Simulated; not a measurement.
All-electron atom: the gadolinium ion Gd2+ in [Xe] 4f7 5d1.

All-electron calculation, Dirac Kohn-Sham, PBE, spin-unpolarised, spherical densities, point nucleus; open shells are shared between the two j in proportion to 2j + 1. Program: a radial shooting solver on a logarithmic mesh with Libxc functionals.

Energy parts (eV):
total: -306928.27
kinetic: 334749.69
electron-nucleus: -753183.79
Hartree: 118294.75
exchange-correlation: -6788.92

Orbitals (lengths in bohr, moments of r in powers of bohr):
orbital  occ.  eigenvalue (eV)      <r^2>   <1/r>      <r^4>      <r>  small-component weight
1s1/2       2        -50065.96  0.0006547   71.68  1.141e-06  0.02190                5.69e-02
2s1/2       2        -8273.794    0.01021   17.10  0.0001808  0.09274                1.26e-02
2p1/2       2        -7856.370   0.007417   17.07  0.0001119  0.07746                1.26e-02
2p3/2       4        -7160.483   0.008652   15.09  0.0001470  0.08430                1.17e-02
3s1/2       2        -1844.919    0.06814   6.232   0.007026   0.2440                3.98e-03
3p1/2       2        -1664.182    0.06348   6.146   0.006390   0.2336                3.92e-03
3p3/2       4        -1521.429    0.07055   5.643   0.007835   0.2467                3.66e-03
3d3/2       4        -1209.639    0.05633   5.521   0.005674   0.2187                3.54e-03
3d5/2       6        -1178.541    0.05831   5.396   0.006043   0.2228                3.47e-03
4s1/2       2        -382.6276     0.3450   2.605     0.1731   0.5528                1.26e-03
4p1/2       2        -312.2765     0.3630   2.498     0.1971   0.5647                1.19e-03
4p3/2       4        -280.5070     0.4016   2.328     0.2413   0.5942                1.10e-03
4d3/2       4        -164.6739     0.4605   2.110     0.3452   0.6300                9.32e-04
4d5/2       6        -158.9297     0.4758   2.068     0.3686   0.6404                9.08e-04
5s1/2       2         -63.4238      1.995   1.001      5.880    1.332                2.71e-04
5p1/2       2         -44.0517      2.513  0.8853      9.710    1.489                2.16e-04
5p3/2       4         -39.6720      2.832  0.8256      12.36    1.581                1.93e-04
4f5/2       3         -22.8635     0.9545   1.534      2.504   0.8549                5.38e-04
4f7/2       4         -22.1060     0.9843   1.516      2.689   0.8670                5.28e-04
5d3/2     0.4         -15.3844      6.408  0.5499      71.79    2.341                8.68e-05
5d5/2     0.6         -15.0252      6.673  0.5377      77.68    2.390                8.32e-05

The highest occupied level is 5d5/2 at -15.025 eV. The density falls to 0.001 e/bohr^3 at r = 3.71 bohr. For comparison, the ionisation energy in NIST's Atomic Spectra Database is 20.54 eV (semi-empirical). In exact Kohn-Sham theory the highest level is minus the ionisation energy, but local and semilocal functionals leave it too shallow, through self-interaction and a potential that decays too fast; potentials with the right tail come closer.

Beside tabulated values, note that spin-unpolarised runs miss the spin-polarisation part of the exchange energy of open shells.

The calculation behind this took 0.2 s (wall time) on one thread (processor not recorded).
